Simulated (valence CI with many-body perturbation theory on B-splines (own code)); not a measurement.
**Energy levels of Hs4+**

Computed by configuration interaction combined with many-body perturbation theory (CI+MBPT): four valence electrons over a frozen Dirac-Fock core [Rn] 5f14, radial functions for each j: 7 s, 7 p, 8 d, 6 f, 4 g, 1 h, with the one-electron correlation potential Σ1 (screened to all orders), the two-electron term Σ2, the three-electron term Σ3, Breit, model QED; selected single and double excitations, second order for the rest (own B-spline code, finite nucleus).

No measured levels were compared; by estimate terms of the open shell hold to 2 to 4 % of their energy, and close levels can change places; different configurations can be misplaced against each other by 1,000 to 8,000 cm⁻¹. Among the levels kept, up to 330 cm⁻¹ of a level comes from second order outside the variational space, and about a tenth of that is noise between levels of different J, which matters for small intervals.

Levels 46 to 90 of 209, with energies above the lowest level, (6d3/2^4) J=0. "Leading %" is the weight of the configuration and term that name the level; weights of strongly mixed levels are sums over their largest components and can fall short. In the jj column 3d3/2^4 stands for four electrons in 3d with j = 3/2. Lifetimes count E1, E2, E3, M1 and M2 decay at the calculated energies, and are blank where another channel may lead or the interval is too uncertain; long ones can be off by a factor of two.

```
No.  Configuration  Term  J  E (eV)  Leading %      g  Lifetime                  Leading jj
 46          6d³7s    ³F  4   9.400         40  1.177   5.33 ms     6d3/2 6d5/2^2 7s (39 %)
 47          6d³7s    ³D  2   9.447         30  1.065   4.03 ms     6d3/2 6d5/2^2 7s (56 %)
 48          6d³7s    ³F  3   9.478         33  1.122   4.01 ms     6d3/2 6d5/2^2 7s (56 %)
 49          6d³7s    ³H  6   9.512         94  1.165   12.7 ms     6d3/2 6d5/2^2 7s (94 %)
 50          6d³7s    ³F  4   9.704         42  1.064               6d3/2 6d5/2^2 7s (88 %)
 51            6d⁴    ¹S  0   9.709         50          3.86 ms        6d3/2 6d5/2^3 (42 %)
 52            6d⁴    ³P  1   9.798         38  1.448   2.25 ms     6d3/2 6d5/2^2 7s (51 %)
 53            6d⁴    ¹G  4   9.817         50  1.070                  6d3/2 6d5/2^3 (39 %)
 54          6d³7s    ³F  3  10.156         44  1.141   4.43 ms     6d3/2 6d5/2^2 7s (55 %)
 55          6d³7s    ¹H  5  10.244         46  1.056   7.23 ms     6d3/2 6d5/2^2 7s (81 %)
 56         6d²7s²    ³F  2  10.257         21  0.980               6d3/2^2 6d5/2 7s (39 %)
 57          6d³7s    ³D  2  10.404         28  1.152               6d3/2 6d5/2^2 7s (52 %)
 58          6d³7s    ³D  3  10.502         46  1.229   4.93 ms     6d3/2 6d5/2^2 7s (68 %)
 59          6d³7s    ³D  1  10.691         31  1.000   2.45 ms     6d3/2 6d5/2^2 7s (43 %)
 60          6d³7s    ³P  0  11.021         61          3.96 ms     6d3/2 6d5/2^2 7s (55 %)
 61            6d⁴    ¹D  2  11.129         47  1.052   2.89 ms        6d3/2 6d5/2^3 (30 %)
 62          6d³7s    ³F  4  11.245         32  1.175   2.71 ms     6d3/2 6d5/2^2 7s (45 %)
 63          6d³7s    ³G  5  11.291         47  1.141   3.46 ms           6d5/2^3 7s (69 %)
 64         6d²7s²    ³F  3  11.589         40  1.122   3.24 ms     6d3/2 6d5/2 7s^2 (40 %)
 65          6d³7p   ⁵G°  2  11.699         36  0.665   1.89 ns        6d3/2^3 7p1/2 (88 %)
 66          6d³7s    ³P  2  11.831         34  1.152               6d3/2 6d5/2^2 7s (57 %)
 67         6d²7s²    ³P  0  11.890         54          3.41 ms         6d3/2^2 7s^2 (67 %)
 68          6d³7s    ¹D  2  12.002         26  1.155               6d3/2 6d5/2^2 7s (53 %)
 69          6d³7s    ³D  1  12.193         46  0.910   4.35 ms     6d3/2 6d5/2^2 7s (76 %)
 70         6d²7s²    ³F  3  12.257         34  1.057   3.62 ms     6d3/2 6d5/2^2 7s (37 %)
 71          6d³7s    ³F  4  12.312         32  1.099   2.67 ms           6d5/2^3 7s (65 %)
 72          6d³7p   ³D°  1  12.592         44  0.586    565 ps        6d3/2^3 7p1/2 (82 %)
 73          6d³7s    ³D  2  13.048         25  1.145   2.04 ms     6d3/2 6d5/2 7s^2 (35 %)
 74         6d²7s²    ³P  1  13.090         37  1.102   1.95 ms     6d3/2 6d5/2 7s^2 (37 %)
 75         6d²7s²    ³F  4  13.094         47  1.148   3.68 ms     6d3/2 6d5/2 7s^2 (56 %)
 76         6d²7s²    ³P  1  13.590         43  1.224    825 μs           6d5/2^3 7s (47 %)
 77          6d³7s    ³D  2  13.640         28  1.182   1.38 ms     6d3/2 6d5/2^2 7s (32 %)
 78            6d⁴    ¹S  0  13.737         54           377 μs              6d5/2^4 (50 %)
 79          6d³7s    ³D  3  13.792         53  1.220   1.73 ms           6d5/2^3 7s (75 %)
 80          6d³7p   ³D°  2  13.871         26  0.996    893 ps  6d3/2^2 6d5/2 7p1/2 (92 %)
 81          6d³7p   ⁵G°  3  13.877         57  0.968   1.07 ns  6d3/2^2 6d5/2 7p1/2 (92 %)
 82          6d³7p   ³D°  1  14.287         38  1.083    904 ps  6d3/2^2 6d5/2 7p1/2 (86 %)
 83          6d³7p   ³P°  0  14.375         40          1.01 ns  6d3/2^2 6d5/2 7p1/2 (90 %)
 84          6d³7p   ³H°  4  14.627         29  1.029    983 ps  6d3/2^2 6d5/2 7p1/2 (87 %)
 85          6d³7p   ³D°  2  14.805         26  1.098    567 ps  6d3/2^2 6d5/2 7p1/2 (82 %)
 86         6d²7s²    ¹G  4  14.815         52  1.100   2.26 ms         6d5/2^2 7s^2 (74 %)
 87          6d³7p   ³I°  5  14.829         23  1.046   1.13 ns  6d3/2^2 6d5/2 7p1/2 (92 %)
 88          6d³7s    ¹D  2  15.000         54  1.114    542 μs           6d5/2^3 7s (51 %)
 89          6d³7p   ³F°  3  15.184         18  1.143    574 ps  6d3/2^2 6d5/2 7p1/2 (75 %)
 90        6d²7s7p   ⁵G°  2  15.337         55  0.588   2.05 ns     6d3/2^2 7s 7p1/2 (78 %)
```

Where two levels of one J and parity lie close, their mixing, g and order are uncertain.

Cost: the calculation behind this took 12 min (wall time) on one thread of Arm Neoverse N1. The host was shared with other jobs, which can slow a run.
